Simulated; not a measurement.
Species: sum formula TiOBr (charge 0, doublet). The spin state was set by rule; other spins were not relaxed. SMILES: [O]=[Ti][Br]
Geometry: optimised at B3LYP-D3(BJ)/def2-TZVP.

Wanted: vertical ionisation energy (to the singlet state of charge +1; each state is the SCF solution reached for its spin; for the singlet the Hartree-Fock reference is unstable and T1 is 0.043; for the doublet the Hartree-Fock reference is unstable and T1 is 0.034), in eV. Cores are frozen in the correlated levels unless marked. Open shells are spin-unrestricted. No spin-orbit coupling. The frozen core is the preceding noble-gas configuration, with the filled d and f shells of earlier blocks. Non-relativistic. 

```
level                 program  vertical ionisation energy (eV)
--------------------  -------  -------------------------------
SVWN5/def2-TZVPD      unnamed                             8.12
PBE/def2-TZVPD        unnamed                             8.02
B3LYP/def2-TZVPD      unnamed                             8.62
PBE0/def2-TZVPD       unnamed                             8.64
BHLYP/def2-TZVPD      unnamed                                …
CAM-B3LYP/def2-TZVPD  unnamed                             8.94
wB97M-V/def2-TZVPD    unnamed                             8.79
wB97X-V/def2-TZVPD    unnamed                                …
B2PLYP/def2-TZVPD     unnamed                                …
CCSD/def2-SVPD        unnamed                             8.73
CCSD/def2-TZVPPD      unnamed                             8.68
```

Question: Some entries are withheld; supply them.

Answer: 
- BHLYP/def2-TZVPD, vertical ionisation energy (eV): 9.22
- wB97X-V/def2-TZVPD, vertical ionisation energy (eV): 8.81
- B2PLYP/def2-TZVPD, vertical ionisation energy (eV): 8.09
